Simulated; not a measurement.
The numbers below are computed, except where a source is named.
Cd3+, configuration [Ar] 3d10 4s2 4p5 4d9 5s1 (not the ground configuration). Code: a radial shooting solver on a logarithmic mesh with Libxc functionals. Model: scalar-relativistic Kohn-Sham, r2SCAN, spin-polarised, spherical densities, finite nucleus; open shells are filled with parallel spins first (spin-orbit coupling, left out, can overturn this in heavy ions); meta-GGA in the generalised Kohn-Sham scheme; Fermi nuclear charge, rms radius 4.6087 fm.

Unscreened Slater integrals over Kohn-Sham orbitals (cm^-1). They are taken over the spin-up orbitals. Empty in this configuration: 5p.

\begin{tabular}{lr}
integral & value \\ \hline
F0(5s,5s) & 89910 \\
F0(5s,4d) & 108380 \\
G2(5s,4d) & 16306 \\
F0(5s,4p) & 111540 \\
G1(5s,4p) & 8273.0 \\
F0(5s,4s) & 112570 \\
G0(5s,4s) & 5591.5 \\
F0(5s,5p) & 83835 \\
G1(5s,5p) & 56531 \\
F0(4d,4d) & 172060 \\
F2(4d,4d) & 86921 \\
F4(4d,4d) & 57345 \\
F0(4d,4p) & 188030 \\
F2(4d,4p) & 94684 \\
G1(4d,4p) & 119940 \\
G3(4d,4p) & 73878 \\
F0(4d,4s) & 193660 \\
G2(4d,4s) & 89871 \\
F0(4d,5p) & 97136 \\
F2(4d,5p) & 29841 \\
G1(4d,5p) & 10901 \\
G3(4d,5p) & 9816.7 \\
F0(4p,4p) & 209340 \\
F2(4p,4p) & 110250 \\
F0(4p,4s) & 217220 \\
G1(4p,4s) & 148020 \\
F0(4p,5p) & 99513 \\
F2(4p,5p) & 24667 \\
G0(4p,5p) & 5071.7 \\
G2(4p,5p) & 6554.6 \\
F0(4s,4s) & 226190 \\
F0(4s,5p) & 100320 \\
G1(4s,5p) & 6974.5 \\
F0(5p,5p) & 79160 \\
F2(5p,5p) & 43492 \\
\end{tabular}

Derived for the open shells (J is the average intra-shell exchange parameter used in DFT+U). 4p: J = F2/5 = 22050 cm^-1. 4d: Racah B = F2/49 - 5 F4/441 = 1124 cm^-1, C = 35 F4/441 = 4551 cm^-1, C/B = 4.05, F4/F2 = 0.660, J = (F2 + F4)/14 = 10300 cm^-1.

Run time: the calculation behind this took 0.19 s on one thread (processor not recorded).
